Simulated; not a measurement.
Species: Ds I. Configuration: [Rn] 5f14 6d9 7s1 (a chosen configuration; the ground configuration is not known).

Calculated with a radial shooting solver on a logarithmic mesh with Libxc functionals: scalar-relativistic Kohn-Sham, exchange-only PBE, spin-polarised, spherical densities, point nucleus; open shells are filled with parallel spins first (spin-orbit coupling, left out, can overturn this in heavy ions).

Energy parts (eV):
| part | energy |
|---|---|
| total | -1218920.27 |
| kinetic | 1614836.73 |
| electron-nucleus | -3252062.57 |
| Hartree | 436095.94 |
| exchange | -17790.37 |

Orbitals (lengths in bohr, moments of r in powers of bohr; r(max) is where P^2 peaks; r(90%) holds 90 % of the orbital's charge):
orbital  occ.  eigenvalue (eV)  r(90%)    r(max)   <1/r>       <r^4>
1s up       1        -184234.4  0.0192  0.005465   182.8   6.829e-08
1s down     1        -184234.4  0.0192  0.005465   182.8   6.829e-08
2s up       1        -37175.09  0.0670   0.03530   42.98   8.430e-06
2s down     1        -37175.05  0.0670   0.03530   42.98   8.430e-06
2p up       3        -28080.82  0.0700   0.03265   30.60  0.00001010
2p down     3        -28080.79  0.0700   0.03265   30.60  0.00001010
3s up       1        -9899.217   0.163    0.1021   15.30   0.0003007
3s down     1        -9899.200   0.163    0.1021   15.30   0.0003007
3p up       3        -7471.856   0.180    0.1106   11.96   0.0004422
3p down     3        -7471.839   0.180    0.1106   11.96   0.0004422
3d up       5        -5983.129   0.171   0.09152   10.80   0.0003552
3d down     5        -5983.103   0.171   0.09152   10.80   0.0003552
4s up       1        -2790.638   0.338    0.2265   6.673    0.005648
4s down     1        -2790.605   0.338    0.2265   6.673    0.005648
4p up       3        -2006.930   0.381    0.2532   5.423    0.009141
4p down     3        -2006.898   0.381    0.2532   5.423    0.009141
4d up       5        -1440.200   0.402    0.2558   4.857     0.01113
4d down     5        -1440.163   0.402    0.2558   4.857     0.01113
4f up       7        -905.8420   0.396    0.2160   4.502     0.01027
4f down     7        -905.8070   0.396    0.2160   4.502     0.01027
5s up       1        -704.3538   0.658    0.4529   3.144     0.08322
5s down     1        -704.2826   0.658    0.4529   3.144     0.08323
5p up       3        -445.8590   0.767    0.5187   2.567      0.1528
5p down     3        -445.7924   0.767    0.5187   2.567      0.1528
5d up       5        -241.6452   0.885    0.5715   2.186      0.2676
5d down     5        -241.5714   0.885    0.5715   2.186      0.2674
5f up       7         -54.5849    1.14    0.6398   1.728      0.7589
5f down     7         -54.4445    1.14    0.6397   1.730      0.7507
6s up       1        -118.5420    1.37    0.9073   1.405       1.558
6s down     1        -118.2729    1.37    0.9069   1.407       1.548
6p up       3         -51.9247    1.77     1.110   1.064       4.288
6p down     3         -51.3562    1.76     1.108   1.068       4.208
6d up       5          -5.2711    3.07     1.501  0.6667       43.33
6d down     4          -4.1983    3.11     1.489  0.6696       47.35
7s up       1          -7.8593    3.94     2.215  0.4791       105.5
7s down     0          -6.6563    4.07     2.219  0.4709       121.1

The highest occupied level is 6d down at -4.198 eV. The configuration is held as typed, so some empty levels lie below it. The density falls to 0.001 e/bohr^3 at r = 4.49 bohr.

Cost: the calculation behind this took 0.56 s of wall time on one thread (processor not recorded).
